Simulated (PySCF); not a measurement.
**A survey of 29Si NMR shifts**

Single conformer, fast rotation and ring inversion assumed for equivalent nuclei, relativity neglected, isolated molecule. σ from GIAO-PBE0/pcSseg-1; coordinates at the PBE0-D3(BJ)/def2-SVP level; PySCF 2.14.0 with density-fitted response routines.

Shieldings were converted by a linear fit to measured shifts: 29Si: δ = 279.39 − 0.832σ (rms 9.7 ppm, 87 shifts, 23.4 ppm with the 5 outliers that the fit left out vs TMS, solution or neat liquid). A few per cent of atoms miss by over 2 rms, more outside the fitted compound classes.

Problem. Give the 29Si shifts of `C#C[Si@@H](S[SiH3])C1CCC1`, `C=C(C)CC#C[SiH2]S[SiH3]`, `O[Si](O)(O)O`, `C=C(C)[Si@@H](C#C[SiH3])SC`, `[SiH3]CC[SiH2]c1cccs1`, `CC[Si@H]([SiH3])c1cccs1`.

Solution. 
```
                                                         compound                        environment  δ (ppm)
[CH:1]#[C:2][Si@@H:3]([S:4][SiH3:5])[CH:6]1[CH2:7][CH2:8][CH2:9]1   Si3: silicon bonded to 2 C, S, H    -32.7
[CH:1]#[C:2][Si@@H:3]([S:4][SiH3:5])[CH:6]1[CH2:7][CH2:8][CH2:9]1      Si5: silicon bonded to S, 3 H    -55.3
    [CH2:1]=[C:2]([CH3:3])[CH2:4][C:5]#[C:6][SiH2:7][S:8][SiH3:9]      Si9: silicon bonded to S, 3 H    -54.2
    [CH2:1]=[C:2]([CH3:3])[CH2:4][C:5]#[C:6][SiH2:7][S:8][SiH3:9]   Si7: silicon bonded to C, S, 2 H    -57.2
                                                     O[Si](O)(O)O              silicon bonded to 4 O    -65.9
 [CH2:1]=[C:2]([CH3:3])[Si@@H:4]([C:5]#[C:6][SiH3:7])[S:8][CH3:9]   Si4: silicon bonded to 2 C, S, H    -39.0
 [CH2:1]=[C:2]([CH3:3])[Si@@H:4]([C:5]#[C:6][SiH3:7])[S:8][CH3:9]      Si7: silicon bonded to C, 3 H    -94.0
     [SiH3:1][CH2:2][CH2:3][SiH2:4][c:5]1[cH:6][cH:7][cH:8][s:9]1    Si4: silicon bonded to 2 C, 2 H    -44.3
     [SiH3:1][CH2:2][CH2:3][SiH2:4][c:5]1[cH:6][cH:7][cH:8][s:9]1      Si1: silicon bonded to C, 3 H    -63.0
   [CH3:1][CH2:2][Si@H:3]([SiH3:4])[c:5]1[cH:6][cH:7][cH:8][s:9]1  Si3: silicon bonded to 2 C, Si, H    -44.6
   [CH3:1][CH2:2][Si@H:3]([SiH3:4])[c:5]1[cH:6][cH:7][cH:8][s:9]1     Si4: silicon bonded to Si, 3 H    -99.0
```

Problem. Match the shifts -19.9, -47.5, -65.7 ppm to `O=C([SiH2]O)C(F)(F)F`, `[SiH3]CC1=CCc2ccccc21`, `C[SiH](C)N1CCC=N1`.

Solution. -19.9: C[SiH](C)N1CCC=N1 (silicon bonded to 2 C, N, H); -47.5: O=C([SiH2]O)C(F)(F)F (silicon bonded to C, O, 2 H); -65.7: [SiH3]CC1=CCc2ccccc21 (silicon bonded to C, 3 H).

Timing: 9 timed runs behind this (PBE0/pcSseg-1 NMR shielding; inputs of 9 to 23 atoms) took 8.2 s to 2.4 min of wall time each (median 58 s), on one thread of Arm Neoverse N1 or Arm Neoverse V2 (where recorded). Some hosts were shared, so the times are rough.
